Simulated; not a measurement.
The numbers below are computed, except where a source is named.
Q: The mean radii <r> (bohr) of the occupied orbitals of an atom or ion are listed with their occupations. Code: a radial shooting solver on a logarithmic mesh with Libxc functionals. Model: non-relativistic Kohn-Sham, LB94 model potential, spin-polarised, spherical densities, point nucleus.

| orbital | occ. | <r> |
|---|---|---|
| 1s | 2 | 0.01495 |
| 2s | 2 | 0.06233 |
| 2p | 6 | 0.05248 |
| 3s | 2 | 0.1538 |
| 3p | 6 | 0.1454 |
| 3d | 10 | 0.1255 |
| 4s | 2 | 0.3208 |
| 4p | 6 | 0.3181 |
| 4d | 10 | 0.3099 |
| 4f | 14 | 0.2881 |
| 5s | 2 | 0.5958 |
| 5p | 6 | 0.6048 |

Name the element and its charge. Open shells, if any, are filled with parallel spins first.

A: Z = 101, mendelevium, charge +33: Md33+ in [Xe] 4f14. The 1s radius gives Z: for a bare nucleus <r> = 1.5/Z, 0.01485 bohr for Z = 101, and screening makes it slightly larger (0.01495 here). The occupations add up to 68, and the charge is Z minus that.

Cost: the calculation behind this took 0.22 s of wall time on one thread (processor not recorded).
